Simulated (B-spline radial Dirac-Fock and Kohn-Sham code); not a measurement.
# Magnetic form factor of the 4d shell of Po⁴⁴⁺

System: Po⁴⁴⁺, configuration [Kr] 4d4.

Model: relativistic Hartree-Fock (Dirac-Fock) wave functions, averaged over the configuration. Program: a radial atomic solver. ⟨j_K⟩ is the integral of the 4d radial density with the spherical Bessel function j_K(4πsr), s = sin θ/λ.

```tsv
s (Å⁻¹)	⟨j0⟩	⟨j2⟩	⟨j4⟩
0	1.0000	0.0000	0.0000
0.04	0.9983	0.0007	0.0000
0.05	0.9974	0.0010	0.0000
0.07	0.9949	0.0020	0.0000
0.08	0.9933	0.0027	0.0000
0.11	0.9874	0.0050	0.0000
0.14	0.9797	0.0081	0.0000
0.18	0.9666	0.0133	0.0001
0.22	0.9505	0.0196	0.0001
0.29	0.9154	0.0333	0.0004
0.36	0.8723	0.0498	0.0010
0.46	0.7990	0.0771	0.0024
0.59	0.6888	0.1160	0.0061
0.75	0.5417	0.1630	0.0142
0.96	0.3539	0.2115	0.0315
1.23	0.1600	0.2365	0.0625
1.56	0.0263	0.2080	0.1018
```

Radial moments of the shell: ⟨r²⟩ = 0.1418, ⟨r⁴⟩ = 0.02933, ⟨r⁶⟩ = 0.007960 in powers of bohr.

Values without a named source are computed, but for edge energies of neutral atoms, which are taken from tables.
